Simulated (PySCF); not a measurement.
Ge(OH)2(SH)2 (GeH₄O₂S₂), SMILES [OH][Ge]([OH])([SH])[SH]. Heavy atoms are numbered as in [OH:1][Ge:2]([OH:3])([SH:4])[SH:5]. Hydrogens are named by the atom that carries them.

Coordinates come from a PBE0-D3(BJ)/def2-SVP optimisation. The structure was generated by enumeration, and PubChem lists no compound with its InChIKey, so it may never have been made. The values are those of a single conformer.

Level of theory: PBE/def2-TZVP (PySCF).

ESP charges are fitted to the potential on shells at 1.4 to 2.0 van der Waals radii. Atomic charges (e), one atom of each kind:

```csv
atom,ESP fit,meta-Löwdin,Mulliken,Löwdin
O1 (OH),-0.63,-0.71,…,-0.21
Ge2,0.58,1.03,…,-0.22
S4 (SH),-0.28,-0.29,-0.34,0.09
H on O1,0.40,0.35,…,0.16
H on S4,0.21,0.13,0.19,0.07
```

Q: Complete the blanks. (An estimate is asked for; the answer gives what the named calculation found.)

A: 
- O1 (OH), Mulliken: -0.49
- Ge2, Mulliken: 0.68
- H on O1, Mulliken: 0.31
